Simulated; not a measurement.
Numerical settings for neutral radon, [Rn]. Calculated with a radial shooting solver on a logarithmic mesh with Libxc functionals: scalar-relativistic Kohn-Sham, PBE, spin-polarised, spherical densities, point nucleus. The defaults (mesh step 0.008 in ln r, mesh end at 40 bohr or more with all orbitals vanishing there, Anderson mixing 0.5 over 9 steps, residual threshold near 1e-9 with the energy settled to 1e-9 hartree or 1e-11 of itself, here a cap of 100 iterations) give E = -23556.597 hartree and 6p at -7.715 eV in 14 iterations. Run on one thread of a shared host, so times are rough (Arm Neoverse V1): 0.35 s of CPU time, 0.35 s wall, 14 iterations on 2728 mesh points. Changes against that run (0 stands for a change within the tolerance of the run):

| setting | iterations | converged | E (mhartree) | e(6p) (meV) | CPU (s) |
|---|---|---|---|---|---|
| mesh step in ln r 0.02 | 14 | yes | +0.000777 | 0 | 0.16 |
| mesh step in ln r 0.003 | 14 | yes | 0 | 0 | 0.91 |
| mesh step in ln r 0.005 | 14 | yes | 0 | 0 | 0.56 |
| mesh end (bohr) 12 | 14 | yes | +0.0033 | +0.335 | 0.34 |
| mesh end (bohr) 20 | 14 | yes | 0 | 0 | 0.35 |
| residual threshold 1e-16 | 100 | no | 0 | 0 | 0.98 |
| residual threshold 0.1 | 9 | yes | 0 | +0.695 | 0.27 |
| mixing 2.5 | 15 | yes | 0 | 0 | 0.38 |
| linear mixing, mixing 0.8 | 73 | yes | 0 | 0 | 1.6 |
| linear mixing, mixing 0.05 | 100 | no | -3.87 | -23.7 | 2.2 |
| mixing history 20 | 17 | yes | 0 | 0 | 0.4 |
| iteration cap 2 | 2 | no | +22.1 | -5.47e+03 | 0.08 |

No run marked as converged misses the energy by more than 1 mhartree. A mesh that ends early acts as a hard wall.
